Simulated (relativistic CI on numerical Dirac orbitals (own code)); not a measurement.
# Radial parameters of Hs52+

Computed by Dirac-Coulomb-Breit CI, separate exchange-only KLI orbitals for each configuration, a model potential for QED, unscaled Slater integrals (own radial code, finite nucleus).

Slater integrals F^k, G^k are unscaled and averaged over j, outside the closed core [Ar] 3d10; ζ comes from projecting the Hamiltonian with its Breit term on Σ l·s of the shell.

- 4s²4p⁶4d¹⁰4f¹⁰: F^2(4f,4f) = 427390, F^4(4f,4f) = 279940, F^6(4f,4f) = 205170, ζ(4f) = 74882 cm⁻¹; <r>(4f) = 0.2481, <r^2>(4f) = 0.07007 (bohr units).
- 4s²4p⁶4d⁹4f¹¹: ζ(4d) = 355360, F^2(4f,4f) = 426850, F^4(4f,4f) = 279570, F^6(4f,4f) = 204890, F^2(4d,4f) = 376820, F^4(4d,4f) = 244340, G^1(4d,4f) = 380710, G^3(4d,4f) = 263690, G^5(4d,4f) = 194060, ζ(4f) = 74470 cm⁻¹; <r>(4d) = 0.2665, <r^2>(4d) = 0.08143, <r>(4f) = 0.2484, <r^2>(4f) = 0.07022 (bohr units).
- 4s²4p⁶4d⁸4f¹²: F^2(4d,4d) = 373800, F^4(4d,4d) = 253780, ζ(4d) = 355150, F^2(4f,4f) = 426310, F^4(4f,4f) = 279190, F^6(4f,4f) = 204600, F^2(4d,4f) = 376610, F^4(4d,4f) = 244230, G^1(4d,4f) = 380870, G^3(4d,4f) = 263700, G^5(4d,4f) = 194040, ζ(4f) = 74060 cm⁻¹; <r>(4d) = 0.2666, <r^2>(4d) = 0.08151, <r>(4f) = 0.2487, <r^2>(4f) = 0.07037 (bohr units).

(1) Give the Racah parameters of the d shell in 4s²4p⁶4d⁸4f¹².

Averages of the first 10 configurations, taken without configuration mixing, which lowers the lowest level and can move excited configurations by several eV; other configurations of the list can lie among them:

| Configuration | Parity | States | Average energy above the lowest level (eV) |
| --- | --- | --- | --- |
| 4s²4p⁶4d¹⁰4f¹⁰ | even | 1001 | 72.2 |
| 4s²4p⁶4d⁹4f¹¹ | odd | 3640 | 578.5 |
| 4s²4p⁶4d⁸4f¹² | even | 4095 | 1088.8 |
| 4s²4p⁶4d¹⁰4f⁹5s | odd | 4004 | 547.4 |
| 4s²4p⁵4d¹⁰4f¹¹ | even | 2184 | 1209.8 |
| 4s²4p⁶4d¹⁰4f⁸5s² | even | 3003 | 1040.0 |
| 4s²4p⁴4d¹⁰4f¹² | even | 1365 | 2348.8 |
| 4s4p⁶4d¹⁰4f¹¹ | odd | 728 | 1864.6 |
| 4s²4p⁵4d⁹4f¹² | odd | 5460 | 1716.2 |
| 4p⁶4d¹⁰4f¹² | even | 91 | 3661.7 |

Results:

(1) B = F²/49 − 5F⁴/441 = 4751 cm⁻¹ and C = 35F⁴/441 = 20141 cm⁻¹.

Time and hardware: the calculation behind this took 2.8 s of wall time on one thread (processor not recorded).
